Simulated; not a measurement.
Trial structure: [Al(Me)2H]+ (intended: bonds 2 Al–C, 1 Al–H, 6 C–H), flat 2D drawing taken as the geometry.

```xyz
10

Al    -0.0001    -0.7501     0.0000
C      1.7225     0.2445     0.0000
H      2.6727     0.7931     0.0000
H      2.2712    -0.7059     0.0000
H      1.1745     1.1936     0.0000
C     -1.7227     0.2445     0.0000
H     -2.6733     0.7933     0.0000
H     -2.2707    -0.7047     0.0000
H     -1.1741     1.1946     0.0000
H     -0.0001    -2.3029     0.0000
```
Charge +1, spin multiplicity 2.

**Question.** Describe the outcome of relaxing it with PBE/def2-TZVP, unrestricted as run.

**Answer.** After 60 energy evaluations the energy has fallen by 4.27 eV and the intended bonds are there. The end point (C2): minimum.

Final geometry:
```xyz
10

Al    -0.0197    -0.9562    -0.0057
C      1.5760     0.3055    -0.1263
H      2.0046     0.1872     0.8822
H      2.1217    -0.2460    -0.9132
H      1.3562     1.3423    -0.3870
C     -1.5613     0.3751     0.1277
H     -2.0246     0.2292    -0.8620
H     -2.0976    -0.1247     0.9543
H     -1.2933     1.4119     0.3374
H     -0.0623    -2.5244    -0.0075
```

At the end point <S²> = 0.76. The run left the plane of its flat start without a push: numerical noise or an electronic solution of lower symmetry broke it. Bonds are judged by distance (1.2 times the sum of covalent radii, 1.32 for bridging hydrogen, 1.5 where pieces are held stiffly; atoms across a flat four-ring of two O, N, S or halogen bridges, and doubly bridged s-block atoms, are not joined).
